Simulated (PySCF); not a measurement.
B3LYP has the VWN-RPA correlation part, as in Gaussian. 

All values below come from B3LYP-D3(BJ)/def2-TZVP // PBE0-D4/def2-TZVP in PySCF 2.14.0.

```python
import json, numpy as np
from pyscf import gto, dft
from fastk import lowrank_exchange
atoms = """
C      1.555865     0.186981    -0.137873
B      0.002992     0.005094    -0.014879
C     -0.916068     1.239195     0.293048
C     -0.635907    -1.417745    -0.177978
H      1.825794     1.065477    -0.732588
H      2.096473    -0.683320    -0.516382
H      1.941262     0.395550     0.870757
H     -1.807482     1.244455    -0.344028
H     -1.303140     1.125514     1.315255
H     -0.429122     2.214405     0.229065
H     -1.667434    -1.507437     0.169745
H     -0.637689    -1.642416    -1.254882
H     -0.030452    -2.207824     0.277026
"""
def scf(charge, spin, dm0=None):
    mol = gto.M(atom=atoms, basis='def2-tzvp', ecp={}, charge=charge, spin=spin, verbose=4, max_memory=5040)
    mf = dft.KS(mol, xc='b3lyp').density_fit(auxbasis="def2-universal-jkfit")
    mf.disp = 'd3bj'
    mf.grids.level = 3
    mf.conv_tol = 1e-8
    mf.max_cycle = 60
    mf.kernel(dm0)
    if not mf.converged:
        mf = mf.newton().run(mf.mo_coeff, mf.mo_occ).undo_soscf()
    return mf
mf = scf(0, 0)
lowrank_exchange(mf)  # same exchange matrices as the stock routine, built faster for response steps
e, occ = np.ravel(mf.mo_energy), np.ravel(mf.mo_occ)
ev = 27.211386245988
occupied, empty = np.sort(e[occ > 0]) * ev, np.sort(e[occ == 0]) * ev
print("highest occupied levels (eV):", np.round(occupied[-6:], 3))
print("lowest empty levels (eV):", np.round(empty[:6], 3))
res = dict(converged=bool(mf.converged), energy=mf.e_tot, dispersion=float(mf.get_dispersion()) if mf.do_disp() else 0.0, nlc=bool(mf.do_nlc()), nao=mf.mol.nao, cycles=mf.cycles,
           occupied=occupied[-8:].tolist(), empty=empty[:8].tolist(), dipole=mf.dip_moment().tolist(), s2=float(mf.spin_square()[0]),
           mulliken=mf.mulliken_pop(verbose=3)[1].tolist(), meta_lowdin=mf.mulliken_meta(verbose=3)[1].tolist())
mf.grids = dft.gen_grid.Grids(mf.mol).set(level=1).build()  # coarser grid for the response steps
for singlet, n in ((True, 6), (False, 3)):
    td = mf.TDA(); td.singlet = singlet; td.nstates = n; td.conv_tol = 1e-4; td.kernel(); td.analyze(verbose=3)
    res["singlets" if singlet else "triplets"] = dict(e=(td.e * ev).tolist(), converged=np.ravel(td.converged).tolist(), f=td.oscillator_strength().tolist() if singlet else None)
dm = mf.make_rdm1()
res["vertical"] = []
for charge, spin in [(1, 1)]:
    ion = scf(charge, spin, np.array([dm / 2, dm / 2]) if dm.ndim == 2 else dm.sum(0))
    res["vertical"].append(dict(charge=charge, spin=spin, energy=ion.e_tot, converged=bool(ion.converged), s2=float(ion.spin_square()[0]), homo=float(np.ravel(ion.mo_energy)[np.ravel(ion.mo_occ) > 0].max() * ev)))
json.dump(res, open("result.json", "w"))
```

Output (fastk is a local helper that only speeds up exchange builds; the second block of atomic charges is the meta-Löwdin one):

```
nuclear repulsion = 112.804683639519
number of shells = 80
number of NR pGTOs = 256
number of NR cGTOs = 178
basis = def2-tzvp
ecp = {}

******** <class 'pyscf.df.df_jk.DFRKS'> ********
method = DFRKS
initial guess = minao
damping factor = 0
level_shift factor = 0
DIIS = <class 'pyscf.scf.diis.CDIIS'>
diis_start_cycle = 1
diis_space = 8
diis_damp = 0
SCF conv_tol = 1e-08
SCF conv_tol_grad = None
SCF max_cycles = 60
direct_scf = False
XC library pyscf.dft.libxc version 7.1.2
    S. Lehtola, C. Steigemann, M. J. T. Oliveira, and M. A. L. Marques,  SoftwareX 7, 1–5 (2018)
XC functionals = b3lyp
    P. J. Stephens, F. J. Devlin, C. F. Chabalowski, and M. J. Frisch,  J. Phys. Chem. 98, 11623 (1994)
radial grids:
    Treutler-Ahlrichs [JCP 102, 346 (1995); DOI:10.1063/1.469408] (M4) radial grids

becke partition: Becke, JCP 88, 2547 (1988); DOI:10.1063/1.454033
grids dens level: 3
symmetrized grids: False
small_rho_cutoff = 0
Initial guess from minao.
tot grids = 144672
******** <class 'pyscf.df.df.DF'> ********
auxbasis = def2-universal-jkfit
Calc dispersion correction with DFTD3.
Parameters: xc=b3lyp, version=d3bj, atm=False
init E= -144.64471284881
  HOMO = -0.37444914531841  LUMO = -0.0905655308782656  gap/eV = 7.72487
cycle= 1 E= -144.593726449356  delta_E= 0.051  |g|= 0.586  |ddm|= 2.36
  HOMO = -0.206911244175618  LUMO = 0.0416110791350263  gap/eV = 6.76264
cycle= 2 E= -144.553502037482  delta_E= 0.0402  |g|= 0.697  |ddm|= 1.22
  HOMO = -0.308929025909213  LUMO = -0.0183357523132095  gap/eV = 7.90745
cycle= 3 E= -144.683566497508  delta_E= -0.13  |g|= 0.0241  |ddm|= 0.818
  HOMO = -0.302966590220681  LUMO = -0.00983514831555965  gap/eV = 7.97651
cycle= 4 E= -144.6836631758  delta_E= -9.67e-05  |g|= 0.0176  |ddm|= 0.0376
  HOMO = -0.304931504249862  LUMO = -0.012506843100681  gap/eV = 7.95728
cycle= 5 E= -144.683752401752  delta_E= -8.92e-05  |g|= 0.000516  |ddm|= 0.0162
  HOMO = -0.305044594657461  LUMO = -0.0125936854919892  gap/eV = 7.95799
cycle= 6 E= -144.683752481525  delta_E= -7.98e-08  |g|= 0.000127  |ddm|= 0.00103
  HOMO = -0.305045573387003  LUMO = -0.0125888247539692  gap/eV = 7.95815
cycle= 7 E= -144.683752486453  delta_E= -4.93e-09  |g|= 2.33e-05  |ddm|= 0.000141
  HOMO = -0.305042220284201  LUMO = -0.0125852737203154  gap/eV = 7.95816
Extra cycle  E= -144.683752486525  delta_E= -7.26e-11  |g|= 1.74e-05  |ddm|= 3.13e-05
converged SCF energy = -144.683752486525
highest occupied levels (eV): [-11.295 -10.396 -10.373 -10.014  -8.308  -8.301]
lowest empty levels (eV): [-0.342  0.513  1.854  1.861  2.527  2.684]
Calc dispersion correction with DFTD3.
Parameters: xc=b3lyp, version=d3bj, atm=False
Dipole moment(X, Y, Z, Debye): -0.00869, -0.00890,  0.03103
 ** Mulliken atomic charges  **
charge of    0C =     -0.38698
charge of    1B =      0.14517
charge of    2C =     -0.39003
charge of    3C =     -0.38818
charge of    4H =      0.11517
charge of    5H =      0.10607
charge of    6H =      0.11851
charge of    7H =      0.11687
charge of    8H =      0.11837
charge of    9H =      0.10473
charge of   10H =      0.10628
charge of   11H =      0.11876
charge of   12H =      0.11525
 ** Mulliken atomic charges  **
charge of    0C =     -0.45499
charge of    1B =      0.28724
charge of    2C =     -0.45523
charge of    3C =     -0.45464
charge of    4H =      0.11987
charge of    5H =      0.10764
charge of    6H =      0.13208
charge of    7H =      0.12223
charge of    8H =      0.13011
charge of    9H =      0.10672
charge of   10H =      0.10789
charge of   11H =      0.13254
charge of   12H =      0.11853
tot grids = 42968

******** <class 'pyscf.tdscf.rks.TDA'> for <class 'pyscf.df.df_jk.DFRKS'> ********
nstates = 6 singlet
deg_eia_thresh = 1.000e-03
wfnsym = None
conv_tol = 0.0001
eigh lindep = 1e-12
eigh level_shift = 0
eigh max_cycle = 100

Excitation energies (eV)
[6.48532577 6.49136412 7.8570176  7.86270928 8.48422491 9.17284217]

** Singlet excitation energies and oscillator strengths **
Excited State   1:      6.48533 eV    191.18 nm  f=0.0004
Excited State   2:      6.49136 eV    191.00 nm  f=0.0005
Excited State   3:      7.85702 eV    157.80 nm  f=0.0731
Excited State   4:      7.86271 eV    157.69 nm  f=0.0708
Excited State   5:      8.48422 eV    146.13 nm  f=0.0064
Excited State   6:      9.17284 eV    135.16 nm  f=0.1411

******** <class 'pyscf.tdscf.rks.TDA'> for <class 'pyscf.df.df_jk.DFRKS'> ********
nstates = 3 triplet
deg_eia_thresh = 1.000e-03
wfnsym = None
conv_tol = 0.0001
eigh lindep = 1e-12
eigh level_shift = 0
eigh max_cycle = 100

Excitation energies (eV)
[5.96430343 5.97432113 7.68147317]

** Triplet excitation energies and oscillator strengths **
Excited State   1:      5.96430 eV    207.88 nm  f=0.0000
Excited State   2:      5.97432 eV    207.53 nm  f=0.0000
Excited State   3:      7.68147 eV    161.41 nm  f=0.0000

nuclear repulsion = 112.804683639519
number of shells = 80
number of NR pGTOs = 256
number of NR cGTOs = 178
basis = def2-tzvp
ecp = {}

******** <class 'pyscf.df.df_jk.DFUKS'> ********
method = DFUKS
initial guess = minao
damping factor = 0
level_shift factor = 0
DIIS = <class 'pyscf.scf.diis.CDIIS'>
diis_start_cycle = 1
diis_space = 8
diis_damp = 0
SCF conv_tol = 1e-08
SCF conv_tol_grad = None
SCF max_cycles = 60
direct_scf = False
number electrons alpha = 16  beta = 15
XC library pyscf.dft.libxc version 7.1.2
    S. Lehtola, C. Steigemann, M. J. T. Oliveira, and M. A. L. Marques,  SoftwareX 7, 1–5 (2018)
XC functionals = b3lyp
    P. J. Stephens, F. J. Devlin, C. F. Chabalowski, and M. J. Frisch,  J. Phys. Chem. 98, 11623 (1994)
radial grids:
    Treutler-Ahlrichs [JCP 102, 346 (1995); DOI:10.1063/1.469408] (M4) radial grids

becke partition: Becke, JCP 88, 2547 (1988); DOI:10.1063/1.454033
grids dens level: 3
symmetrized grids: False
small_rho_cutoff = 0
tot grids = 144672
******** <class 'pyscf.df.df.DF'> ********
auxbasis = def2-universal-jkfit
Calc dispersion correction with DFTD3.
Parameters: xc=b3lyp, version=d3bj, atm=False
init E= -144.683752486525
  alpha nocc = 16  HOMO = -0.305045022849453  LUMO = -0.0125875885180626

WARN: beta  nocc = 15  HOMO -0.305318466706425 >= LUMO -0.305045022849452

WARN: HOMO -0.305045022849453 >= LUMO -0.305045022849452

cycle= 1 E= -144.245393144186  delta_E= 0.438  |g|= 0.265  |ddm|= 0.449
  alpha nocc = 16  HOMO = -0.606139550721996  LUMO = -0.322300975975278
  beta  nocc = 15  HOMO = -0.599066647416946  LUMO = -0.561554123779867
  HOMO = -0.599066647417  LUMO = -0.56155412378  gap/eV = 1.02077
cycle= 2 E= -144.203505716657  delta_E= 0.0419  |g|= 0.39  |ddm|= 0.548
  alpha nocc = 16  HOMO = -0.559924674824428  LUMO = -0.253218247756923
  beta  nocc = 15  HOMO = -0.548827877143371  LUMO = -0.490113359194289
  HOMO = -0.548827877143  LUMO = -0.490113359194  gap/eV = 1.59770
cycle= 3 E= -144.289773405602  delta_E= -0.0863  |g|= 0.0756  |ddm|= 0.26
  alpha nocc = 16  HOMO = -0.544019045416871  LUMO = -0.246563191731713
  beta  nocc = 15  HOMO = -0.533915386235105  LUMO = -0.480932679380416
  HOMO = -0.533915386235  LUMO = -0.48093267938  gap/eV = 1.44173
cycle= 4 E= -144.292820236982  delta_E= -0.00305  |g|= 0.019  |ddm|= 0.0598
  alpha nocc = 16  HOMO = -0.544056133201547  LUMO = -0.245162287955647
  beta  nocc = 15  HOMO = -0.5335488419345  LUMO = -0.476496201414317
  HOMO = -0.533548841935  LUMO = -0.476496201414  gap/eV = 1.55248
cycle= 5 E= -144.293020075289  delta_E= -0.0002  |g|= 0.00575  |ddm|= 0.0165
  alpha nocc = 16  HOMO = -0.544197966440755  LUMO = -0.245239034433997
  beta  nocc = 15  HOMO = -0.533723748058055  LUMO = -0.476276024268227
  HOMO = -0.533723748058  LUMO = -0.476276024268  gap/eV = 1.56323
cycle= 6 E= -144.293032929085  delta_E= -1.29e-05  |g|= 0.00536  |ddm|= 0.00808
  alpha nocc = 16  HOMO = -0.544215229950975  LUMO = -0.245521126952404
  beta  nocc = 15  HOMO = -0.533697734352899  LUMO = -0.476270769435121
  HOMO = -0.533697734353  LUMO = -0.476270769435  gap/eV = 1.56267
cycle= 7 E= -144.293050420066  delta_E= -1.75e-05  |g|= 0.00129  |ddm|= 0.00371
  alpha nocc = 16  HOMO = -0.544378285900599  LUMO = -0.245791234760841
  beta  nocc = 15  HOMO = -0.533848933136621  LUMO = -0.476318770638844
  HOMO = -0.533848933137  LUMO = -0.476318770639  gap/eV = 1.56548
cycle= 8 E= -144.293054507754  delta_E= -4.09e-06  |g|= 0.00116  |ddm|= 0.00325
  alpha nocc = 16  HOMO = -0.544390182941306  LUMO = -0.245784033268922
  beta  nocc = 15  HOMO = -0.533832285543998  LUMO = -0.476317950001068
  HOMO = -0.533832285544  LUMO = -0.476317950001  gap/eV = 1.56504
cycle= 9 E= -144.293058445466  delta_E= -3.94e-06  |g|= 0.00112  |ddm|= 0.00337
  alpha nocc = 16  HOMO = -0.544440069408708  LUMO = -0.245804082144758
  beta  nocc = 15  HOMO = -0.533838373047185  LUMO = -0.476294861336903
  HOMO = -0.533838373047  LUMO = -0.476294861337  gap/eV = 1.56584
cycle= 10 E= -144.293062989268  delta_E= -4.54e-06  |g|= 0.00111  |ddm|= 0.00401
  alpha nocc = 16  HOMO = -0.544505076134719  LUMO = -0.24580236334188
  beta  nocc = 15  HOMO = -0.533854397179137  LUMO = -0.476285315286667
  HOMO = -0.533854397179  LUMO = -0.476285315287  gap/eV = 1.56653
cycle= 11 E= -144.293067929441  delta_E= -4.94e-06  |g|= 0.00107  |ddm|= 0.00447
  alpha nocc = 16  HOMO = -0.54485479011084  LUMO = -0.245882943249981
  beta  nocc = 15  HOMO = -0.534124481523346  LUMO = -0.476095735531725
  HOMO = -0.534124481523  LUMO = -0.476095735532  gap/eV = 1.57904
cycle= 12 E= -144.293098241662  delta_E= -3.03e-05  |g|= 0.00111  |ddm|= 0.0318
  alpha nocc = 16  HOMO = -0.545010514367192  LUMO = -0.245865678201032
  beta  nocc = 15  HOMO = -0.534232477846018  LUMO = -0.476033701891762
  HOMO = -0.534232477846  LUMO = -0.476033701892  gap/eV = 1.58367
cycle= 13 E= -144.293108505728  delta_E= -1.03e-05  |g|= 0.000754  |ddm|= 0.0132
  alpha nocc = 16  HOMO = -0.545025909428908  LUMO = -0.245879410062471
  beta  nocc = 15  HOMO = -0.534362123261353  LUMO = -0.475814714900142
  HOMO = -0.534362123261  LUMO = -0.4758147149  gap/eV = 1.59316
cycle= 14 E= -144.293119624697  delta_E= -1.11e-05  |g|= 0.00123  |ddm|= 0.0203
  alpha nocc = 16  HOMO = -0.545208089698161  LUMO = -0.245911163796141
  beta  nocc = 15  HOMO = -0.534232951147104  LUMO = -0.476007659038341
  HOMO = -0.534232951147  LUMO = -0.476007659038  gap/eV = 1.58439
cycle= 15 E= -144.293124148052  delta_E= -4.52e-06  |g|= 0.000639  |ddm|= 0.0094
  alpha nocc = 16  HOMO = -0.545210359389227  LUMO = -0.245887378337919
  beta  nocc = 15  HOMO = -0.534222643204533  LUMO = -0.475979123920979
  HOMO = -0.534222643205  LUMO = -0.475979123921  gap/eV = 1.58489
cycle= 16 E= -144.293125889144  delta_E= -1.74e-06  |g|= 0.000636  |ddm|= 0.00528
  alpha nocc = 16  HOMO = -0.545328768769661  LUMO = -0.245892046847757
  beta  nocc = 15  HOMO = -0.534094201777254  LUMO = -0.476097385361737
  HOMO = -0.534094201777  LUMO = -0.476097385362  gap/eV = 1.57817
cycle= 17 E= -144.293129261226  delta_E= -3.37e-06  |g|= 0.000123  |ddm|= 0.0157
  alpha nocc = 16  HOMO = -0.545284581332048  LUMO = -0.24590866287544
  beta  nocc = 15  HOMO = -0.534208212504311  LUMO = -0.475993688413745
  HOMO = -0.534208212504  LUMO = -0.475993688414  gap/eV = 1.58410
cycle= 18 E= -144.293129605866  delta_E= -3.45e-07  |g|= 0.000389  |ddm|= 0.00801
  alpha nocc = 16  HOMO = -0.545342203737803  LUMO = -0.245904263321485
  beta  nocc = 15  HOMO = -0.534099822537492  LUMO = -0.476102047293526
  HOMO = -0.534099822537  LUMO = -0.476102047294  gap/eV = 1.57820
cycle= 19 E= -144.293129669481  delta_E= -6.36e-08  |g|= 6.78e-05  |ddm|= 0.00198
  alpha nocc = 16  HOMO = -0.545352442337688  LUMO = -0.245904556954674
  beta  nocc = 15  HOMO = -0.534081633681314  LUMO = -0.476121460085896
  HOMO = -0.534081633681  LUMO = -0.476121460086  gap/eV = 1.57718
cycle= 20 E= -144.293129705774  delta_E= -3.63e-08  |g|= 4.69e-06  |ddm|= 0.00204
  alpha nocc = 16  HOMO = -0.545352948696607  LUMO = -0.245904631965473
  beta  nocc = 15  HOMO = -0.534079363832383  LUMO = -0.476123458120885
  HOMO = -0.534079363832  LUMO = -0.476123458121  gap/eV = 1.57706
cycle= 21 E= -144.293129706298  delta_E= -5.24e-10  |g|= 4.64e-06  |ddm|= 0.000325
  alpha nocc = 16  HOMO = -0.545351866266309  LUMO = -0.245904739552095
  beta  nocc = 15  HOMO = -0.534080403868657  LUMO = -0.476122878552086
  HOMO = -0.534080403869  LUMO = -0.476122878552  gap/eV = 1.57710
Extra cycle  E= -144.293129706288  delta_E= 9.89e-12  |g|= 6.57e-06  |ddm|= 7.37e-06
converged SCF energy = -144.293129706288  <S^2> = 0.75316118  2S+1 = 2.0031587
```

Cost: very roughly 3 core-minutes.
